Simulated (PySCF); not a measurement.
## Radial density of Rn⁺ (radon, charge +1)

LC-wPBE, [Xe] 4f14 5d10 6s2 6p5, 2P determinant. All numbers are calculated (PySCF 2.14, scalar relativity through the core potential, in aug-cc-pVDZ-PP with ECP60MDF (5s4p3d, 32 functions)). This is the valence pseudo-density: the core potential removes the inner electrons and smooths the orbitals near the nucleus.

```csv
r (bohr),4πr²ρ (e/bohr),4πr²(ρα − ρβ)
0.00486,1.302e-05,0.0000
0.00817,3.596e-05,0.0000
0.0137,9.498e-05,0.0000
0.0231,0.0002227,0.0000
0.0389,0.0003922,0.0000
0.0654,0.0005251,0.0000
0.110,0.002134,0.0000
0.185,0.02277,0.0002
0.311,0.4553,0.0044
0.524,9.528,0.0818
0.881,24.65,0.0351
1.48,8.517,0.3317
2.49,3.078,0.4759
4.19,0.2634,0.0448
7.05,0.0004097,0.0000
```

Energies and moments cover only the electrons outside the core potential. Spin-orbit coupling, absent here, splits the open shell strongly.
